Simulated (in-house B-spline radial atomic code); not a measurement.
What moves the levels of Cm3+ ([Rn] 5f7)? Method: Dirac-Hartree-Fock, average of configuration, Fermi nucleus of rms radius 5.81532 fm. Calculated with a radial B-spline atomic code at the basis-set limit.

Baseline run (computed): total energy -31323.1968 hartree, 1s1/2 at -4749.08 hartree, 5f7/2 at -36.85 eV with <r> = 1.199 bohr.

Scaling the speed of light c (a factor of 100 is close to the non-relativistic limit):

```
c/c0  ΔE (hartree)  5f7/2 level (eV)  5f7/2 <r> (bohr)
0.95       -446.94          -35.8646             1.215
0.98       -166.09          -36.4726             1.205
1.02         151.7          -37.2073             1.193
 1.5        1832.3           -42.035             1.131
 100        2933.4           -46.218              1.09
```

Changing the nucleus:

```
                                           nucleus  ΔE (eV)
         Gaussian nucleus of rms radius 5.81532 fm    -7.38
uniform spherical nucleus of rms radius 5.81532 fm     1.49
            Gaussian nucleus of rms radius 0.01 fm     -732
              Fermi nucleus of rms radius 5.699 fm    -20.5
             Fermi nucleus of rms radius 5.9316 fm     20.6
```

A larger nucleus binds the electrons less, roughly as the density at the nucleus times the change of the nuclear <r²>. At equal rms radius the shape enters only through higher moments. A radius of 0.01 fm is nearly a point.

The nuclear charge is raised by 0.1. What does the Hellmann-Feynman theorem predict for the energy, and what is found?

dE/dZ ≈ -Σ<1/r>, which is -849.77 at the start and -851.381 at the end; their mean times 0.1 is -85.058 hartree, and the two runs differ by -85.037 hartree. The gap comes from the finite nucleus, inside which the potential is weaker than 1/r.

Timing: 12 timed runs behind this needed 1.2 to 3.3 s of wall time each (median 1.6 s), on one thread (processor not recorded).
